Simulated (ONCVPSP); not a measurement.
**Plane-wave convergence, ONCV potential for plutonium (Pu)**

```
Element                 : plutonium
Generator               : ONCVPSP 4.0.1
Type                    : optimised norm-conserving Vanderbilt (ONCV)
Functional              : PBE
Relativity              : fully relativistic
Frozen core             : [Xe] 4f14 5d10
Valence charge          : 16
Reference configuration : 5f5 6s2 6p6 (charge +3)
Partial waves           : 6s: rc 2.35 bohr, ncon 3, nbas 6, qcut 5 1/bohr, 2 projectors, debl 3.8 Ha; 6p: rc 1.85 bohr, ncon 4, nbas 9, qcut 4.7 1/bohr, 1 projector; d scattering state at 0.27 Ha: rc 2.10 bohr, ncon 4, nbas 9, qcut 5 1/bohr, 2 projectors, debl 1.5 Ha; 5f: rc 1.15 bohr, ncon 4, nbas 8, qcut 11.3 1/bohr, local
Local potential         : the f channel
Core correction         : polynomial model core, fcfact 0.35
```

Open shells are filled in proportion to 2j + 1.

In the s channel the program set the typed energies aside and used -2.756, 0.050 Ha. In the d channel the program set the typed energies aside and used 0.050, 1.550 Ha (j = l + 1/2; the other j can differ).

Question: For each optimised wave give the share of its norm inside rc, the residual kinetic energy above qcut (Ha) and the cutoffs (Ha) for errors of 10, 1, 0.1 and 0.01 mHa per electron.

Answer:

| wave | norm inside rc | residual KE | 10 mHa | 1 mHa | 0.1 mHa | 0.01 mHa |
| --- | --- | --- | --- | --- | --- | --- |
| 6s | 0.970 | 6.0e-06 | 6.2 | 8.6 | 10.5 | 12.1 |
| s projector 2 | 0.097 | 2.2e-05 | 6.0 | 9.0 | 11.2 | 16.8 |
| 6p j=3/2 | 0.587 | 2.1e-03 | 8.4 | 17.2 | 72.6 | 84.2 |
| 6p j=1/2 | 0.745 | 2.2e-03 | 5.7 | 20.4 | 75.5 | 89.8 |
| d projector 1 j=5/2 | 0.133 | 7.6e-05 | 4.1 | 6.1 | 12.0 | 46.9 |
| d projector 2 j=5/2 | 0.075 | 1.5e-04 | 5.5 | 9.8 | 13.9 | 55.8 |
| d projector 1 j=3/2 | 0.463 | 7.2e-05 | 4.3 | 6.0 | 11.9 | 42.8 |
| d projector 2 j=3/2 | 0.077 | 1.3e-04 | 5.7 | 8.8 | 13.3 | 48.3 |
| 5f j=7/2 | 0.460 | 3.4e-04 | 48.7 | 58.9 | 117.7 | 202.1 |
| 5f j=5/2 | 0.482 | 4.0e-04 | 49.6 | 59.6 | 125.8 | 204.1 |

The occupied waves need 60 Ha and 126 Ha for 1 and 0.1 mHa. Note: ghosts flagged at negative energy: s at -203.0 eV, p3/2 at -179.9 eV, p1/2 at -126.0 eV; GHOST(+) flagged for d5/2 at 40.0 eV, d3/2 at 42.2 eV. A true bound ghost makes a file unfit for plane-wave use. The potential misses its own reference levels by up to 0.7 eV. 1 of 4 tests not solved or not reliable.

Time and hardware: the ONCVPSP run behind this took 9.4 s (wall time) on one thread (processor not recorded).
